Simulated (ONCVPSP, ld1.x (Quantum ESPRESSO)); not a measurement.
**Hardness and transferability of assorted potentials**

Generated with ld1.x 7.5 (TM, RRKJ, ultrasoft, PAW), atompaw 4.2 or ONCVPSP 4.0.1. The cutoff is in Ry: for ld1.x and atompaw files where the sum of valence levels is converged to 10 mRy in a Bessel basis, for ONCV files where the hardest occupied wave has 1 mHa per electron of residual kinetic energy. The error is the largest all-electron minus pseudo excitation energy over each file’s own four to seven test configurations (ionisations up to +4, promotions, holes and added fractions of an electron), all of which were solved. The labels leave out finer settings (local radius, basis sizes, second energies), which also bear on the numbers. Spin-polarised tests are not counted. The rows are a selection from randomly drawn settings: files with unsolved tests, undetermined cutoffs or missed reference levels are left out.

A true bound ghost makes a file unfit for plane-wave use even where its test errors are small: the radial tests pick states by their node count and pass the ghost by.

```csv
element,potential,cutoff (Ry),largest error (meV),bound ghosts
Cl,"ONCV, PBEsol, scalar-relativistic, rc 1.25/1.20 (sp), local smoothed, core correction no, reference 3s2 3p3, qcut 5.9/5.6, projectors 2/1",33,+34,none
Fe,"ONCV, PBEsol, scalar-relativistic, rc 1.05/1.25/1.70 (spd), local smoothed, core correction no, reference 3s2 3p6 3d6 4s0.5, qcut 14.3/13.5/7.6, projectors 2/2/3",121,+9.4,none
Co,"ONCV, PBEsol, scalar-relativistic, rc 1.10/1.00/1.30 (spd), local smoothed, core correction yes, reference 3s2 3p6 3d7.5 4s1.5, qcut 11.1/11.6/12, projectors 3/1/3",114,+3.2,none
Pd,"TM, PBEsol, scalar-relativistic, rc 2.65/1.55/1.10 (spd), local p, core correction yes, reference 4p6 4d9.5 5s0 5p0",90,+76,s
I,"TM semilocal, LDA (PZ), scalar-relativistic, rc 1.50/2.20/1.04 (spd), local d, core correction yes, reference 4d10 5s2 5p5",140,-243,none
Tl,"TM semilocal, PBE, scalar-relativistic, rc 1.95/2.30 (sp), local s, core correction yes, reference 6s1 6p2",18,-172,none
Tl,"TM, PBE, scalar-relativistic, rc 1.95/1.80/2.15 (spd), local s, core correction no, reference 5p6 5d10 6s2 6p0",50,-1961,none
Bi,"ONCV, LDA (Perdew-Wang 92), scalar-relativistic, rc 1.45/1.35/1.60 (spd), local smoothed, core correction yes, reference 5s2 5p6 5d10 6s2 6p2, qcut 6.9/8.5/11.5, projectors 2/2/3",59,-865,none
```

(1) Fill in the row for Ac: ONCV, PW91, scalar-relativistic, rc 2.45/3.15/3.80/3.95 (spdf), local smoothed, core correction yes, reference 6s2 6p6 6d1 7s1.5, qcut 4.1/4.7/4.9/3, projectors 2/2/2/2.

## Answers

(1) cutoff 14 Ry, largest error -146 meV, bound ghosts: none.

Run times: 9 timed runs behind this needed 2.8 to 9.8 s of wall time each (median 4.2 s), on one thread (processor not recorded).
